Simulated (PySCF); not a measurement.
Radial density of Ra⁵⁸⁺ (radium, charge +58)

BP86, [Ar] 3d10 4s2, closed-shell 1S. Computed with PySCF 2.14 in an even-tempered Gaussian basis (18 s from 8.9 bohr⁻², ratio 2.5; 14 p from 12 bohr⁻², ratio 2.5; 7 d from 20 bohr⁻², ratio 2.5; 4 f from 51 bohr⁻², ratio 2.7; 4 g from 77 bohr⁻², ratio 2.7), with the spin-free X2C one-electron Hamiltonian (Gaussian nucleus).

```json
{"r (bohr)": "0.0114", "4πr²ρ (e/bohr)": "124.3"}
{"r (bohr)": "0.0192", "4πr²ρ (e/bohr)": "107.4"}
{"r (bohr)": "0.0323", "4πr²ρ (e/bohr)": "145.4"}
{"r (bohr)": "0.0543", "4πr²ρ (e/bohr)": "156.1"}
{"r (bohr)": "0.0913", "4πr²ρ (e/bohr)": "122.9"}
{"r (bohr)": "0.154", "4πr²ρ (e/bohr)": "127.4"}
{"r (bohr)": "0.258", "4πr²ρ (e/bohr)": "28.05"}
{"r (bohr)": "0.435", "4πr²ρ (e/bohr)": "3.601"}
{"r (bohr)": "0.731", "4πr²ρ (e/bohr)": "0.02063"}
```

Densities and radii are taken from the X2C orbitals without a picture-change correction, which distorts them close to the nucleus.

Spin-orbit coupling, which splits the p, d and f shells strongly at this Z, is absent.
